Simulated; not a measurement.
Fr30+, configuration [Kr] 4d10 4f11. Method: scalar-relativistic Kohn-Sham, LB94 model potential, spin-polarised, spherical densities, finite nucleus; open shells are filled with parallel spins first (spin-orbit coupling, left out, can overturn this in heavy ions); Fermi nuclear charge, rms radius 5.6951 fm; computed with a radial shooting solver on a logarithmic mesh with Libxc functionals.

Unscreened Slater integrals over Kohn-Sham orbitals (cm^-1). They are taken over the spin-up orbitals.

integral,value
"F0(4f,4f)",545020
"F2(4f,4f)",284120
"F4(4f,4f)",184190
"F6(4f,4f)",134350
"F0(4f,4d)",530270
"F2(4f,4d)",264880
"F4(4f,4d)",172020
"G1(4f,4d)",287090
"G3(4f,4d)",192440
"G5(4f,4d)",139690
"F0(4f,4p)",537290
"F2(4f,4p)",272430
"G2(4f,4p)",226660
"G4(4f,4p)",162900
"F0(4d,4d)",524020
"F2(4d,4d)",267810
"F4(4d,4d)",181190
"F0(4d,4p)",530100
"F2(4d,4p)",272840
"G1(4d,4p)",343110
"G3(4d,4p)",217790
"F0(4p,4p)",537480
"F2(4p,4p)",281110

Derived for the open shells (J is the average intra-shell exchange parameter used in DFT+U). 4f: F4/F2 = 0.648, F6/F2 = 0.473, J = (286 F2 + 195 F4 + 250 F6)/6435 = 23430 cm^-1.

Timing: the run behind this took 0.34 s of wall time on one thread (processor not recorded).
